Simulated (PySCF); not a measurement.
Frontier levels across methods

Species: C3H8N2Si.
Numbering: `[CH2:1]=[CH:2]/[CH:3]=[N:4]/[SiH2:5][NH2:6]` (hydrogens: H7, H8 on C1; H9 on C2; H10 on C3; H11, H12 on Si5; H13, H14 on N6)

Cartesian coordinates in Å at the PBE0-D3(BJ)/def2-SVP level; atoms count from 1:
```xyz
14
C3H8N2Si angstrom
C     -2.629    0.853   -0.194
C     -2.253   -0.089    0.678
C     -0.863   -0.574    0.775
N      0.084   -0.129    0.058
Si     1.751   -0.639    0.106
N      2.735    0.743    0.397
H     -3.661    1.204   -0.254
H     -1.885    1.289   -0.869
H     -2.980   -0.541    1.361
H     -0.709   -1.370    1.538
H      2.054   -1.604    1.217
H      1.982   -1.323   -1.207
H      2.771    1.515   -0.258
H      3.595    0.654    0.923
```

Basis pcSseg-1 throughout (PySCF), one geometry. Isolated species at its PBE0-D3(BJ)/def2-SVP geometry (one conformer only).

Problem. How do the orbital energies, the gap and the dipole change with the method?

Solution. 
```tsv
method	kind	HOMO (eV)	LUMO (eV)	gap (eV)	μ (D)	SCF cycles
BLYP	GGA	-5.41	-2.41	3.01	0.66	16
OPBE	GGA	-5.50	-2.50	3.00	0.66	16
PBE	GGA	-5.54	-2.58	2.96	0.67	17
B97-D	GGA	-5.54	-2.47	3.07	0.64	17
BP86	GGA	-5.66	-2.68	2.98	0.66	17
KT3	GGA	-5.67	-2.51	3.16	0.63	17
LDA	LDA	-5.67	-2.82	2.85	0.67	17
KT2	GGA	-5.68	-2.55	3.13	0.64	17
B97-2	global hybrid	-6.69	-1.66	5.03	0.61	13
B3LYP	global hybrid	-6.71	-1.80	4.91	0.62	14
PBE0	global hybrid	-6.95	-1.61	5.34	0.62	14
mPW1PW91	global hybrid	-6.99	-1.62	5.37	0.61	14
BHandHLYP	global hybrid	-8.29	-0.47	7.82	0.60	13
CAM-B3LYP	range-separated hybrid	-8.35	-0.42	7.93	0.61	14
wB97X-D	range-separated hybrid	-8.86	0.19	9.05	0.61	14
LC-wPBE	range-separated hybrid	-9.72	0.68	10.40	0.61	14
HF	Hartree–Fock	-9.72	2.29	12.00	0.64	12
```

The HOMO spans 4.30 eV, from BLYP down to HF, and the gap runs from 2.85 eV (LDA) to 12.00 eV (HF). Over the methods BLYP (0 %), OPBE (0 %), PBE (0 %), B97-D (0 %), BP86 (0 %), KT3 (0 %), LDA (0 %), KT2 (0 %), B97-2 (21 %), B3LYP (20 %), PBE0 (25 %), mPW1PW91 (25 %), BHandHLYP (50 %), HF (100 %), a straight line through the gap against the share of exact exchange rises by 0.91 eV for each 10 % (correlation coefficient 0.999). The dipole ranges from 0.60 D (BHandHLYP) to 0.67 D (LDA). This basis has no diffuse functions.

Timing: 17 timed runs behind this (inputs of 14 atoms) took 6.1 to 26 s of wall time each (median 19 s), on one thread of Arm Neoverse V1. Of these: HF/pcSseg-1 NMR shielding, 6.1 s; BHandHLYP/pcSseg-1 NMR shielding, 13 s; LDA/pcSseg-1 NMR shielding, 17 s; CAM-B3LYP/pcSseg-1 NMR shielding, 19 s; KT2/pcSseg-1 NMR shielding, 20 s; LC-wPBE/pcSseg-1 NMR shielding, 26 s. Each time covers all that its run computed. The hosts were shared with other jobs, which can slow a run.
